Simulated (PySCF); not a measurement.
Isomers of C3H6Se, one conformer each; single-point electronic energies without zero-point terms and without any empirical dispersion term.

Level: PBE0/pcSseg-1 in PySCF, non-relativistic, each on one gas-phase PBE0-D3(BJ)/def2-SVP geometry that isn't relaxed in the solvent. The solvent is an IEF-PCM continuum (van der Waals radii × 1.2). Specific hydrogen bonds and non-electrostatic terms are outside this model. Spin–orbit coupling is left out although an atom past zinc is present.

| isomer | relative energy, gas (kJ/mol) | dipole (D) |
| --- | --- | --- |
| `C=CC[SeH]` | 0.0 | 1.21 |
| `[SeH]C1CC1` | 13.6 | 1.43 |

Task: How do the relative energies look in dichloromethane (ε = 8.93)?

Result: 
| isomer | relative energy, solvent (kJ/mol) | E(solvent) − E(gas) (kJ/mol) | dipole in solvent (D) |
| --- | --- | --- | --- |
| `C=CC[SeH]` | 0.0 | -12.0 | 1.56 |
| `[SeH]C1CC1` | 15.9 | -9.6 | 1.82 |

The order is unchanged. Conformers: `[CH2:1]=[CH:2][CH2:3][SeH:4]` with C1–C2–C3–Se4 -117°, C2–C3–Se4–H 58°; `[SeH:1][CH:2]1[CH2:3][CH2:4]1` with H–Se1–C2–C3 142°. `C=CC[SeH]` gains most from the continuum, while `[SeH]C1CC1` has the largest gas-phase dipole. The gains span 2.4 kJ/mol, the gas-phase energies 13.6 kJ/mol.

Cost: 4 timed runs behind this (PBE0/pcSseg-1 NMR shielding; inputs of 10 atoms) needed 8.1 to 19 s of wall time each, on one thread (processor not recorded).
